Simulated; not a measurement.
Program: an electronic-structure code.

The input (input.yaml):

```yaml
accuracy: low
crystal:
  lattice:
    - [8.598418, 0.0, 0.0]
    - [4.299209, 7.446449, 0.0]
    - [0.0, 0.0, 21.530869]
  atoms:
    - { symbol: Sr, position: [0.0, 0.0, 0.0464449] }
    - { symbol: Sr, position: [0.5, 0.0, 0.0464449] }
    - { symbol: Sr, position: [0.0, 0.5, 0.0464449] }
    - { symbol: Sr, position: [0.5, 0.5, 0.0464449] }
    - { symbol: Sr, position: [0.15253907, 0.21277406, 0.2011083] }
    - { symbol: Sr, position: [0.67972538, 0.15415376, 0.19637615] }
    - { symbol: Sr, position: [0.14474509, 0.69776482, 0.2002774] }
    - { symbol: Sr, position: [0.65619976, 0.65396661, 0.19597] }
    - { symbol: Sr, position: [-0.18213197, 0.35876439, 0.35975911] }
    - { symbol: Sr, position: [0.30379787, 0.34831379, 0.3485253] }
    - { symbol: Sr, position: [-0.1673221, 0.85126112, 0.35458624] }
    - { symbol: Sr, position: [0.33257693, 0.80417877, 0.36009389] }
    - { symbol: Sr, position: [0.01700797, -0.02034518, 0.48866912] }
    - { symbol: Sr, position: [0.47795205, 0.02970883, 0.50512124] }
    - { symbol: Sr, position: [0.05733917, 0.51764663, 0.49843944] }
    - { symbol: Sr, position: [0.43878931, 0.54362976, 0.50585499] }
    - { symbol: O, position: [0.22394173, 0.68295542, 0.43783646] }
    - { symbol: O, position: [0.16657422, 0.58057085, 0.58025311] }
    - { symbol: H, position: [0.16548653, 0.58406957, 0.62542713] }
basis:
  ecutwfc: 420.0
kpoints:
  mp_grid: { grid: [2, 2, 1] }
hamiltonian:
  xc: lda
scf:
  occupations: { method: fermi_dirac, width: 0.15 }
  lower_state_search: "off"
  max_iter: 61
md:
  timestep: 0.5
  n_steps: 25
  ensemble: nvt_langevin
  temperature: 1000.0
  initial_velocities: maxwell_boltzmann
  seed: 254462
  friction: 0.02
  constraints: [{ sites: [0, 1, 2, 3] }]
  temperature_schedule: [{ n_steps: 500, end_temperature: 100.0 }]
```

Command:

```bash
$ dft run input.yaml --threads 4 --pin off --max-ram 10240MiB --backend cpu --events-out ev --progress --plain --runs-dir out
```

**Question.** What does the program answer?

**Answer.** The input was rejected before any iteration.

```
Error: invalid value for `md.temperature_schedule`: takes 500 steps (the sum of its n_steps), more than the run's md.n_steps: 25 — raise that, or shorten the schedule
```

Run time: the LDA dynamics run behind this (19 atoms in its input) lasted 0.11 s of wall time on 4 threads of AMD EPYC 7B13 (Zen 3), with a peak memory of 0.12 GiB. The host was shared with other jobs. The program was a development build.
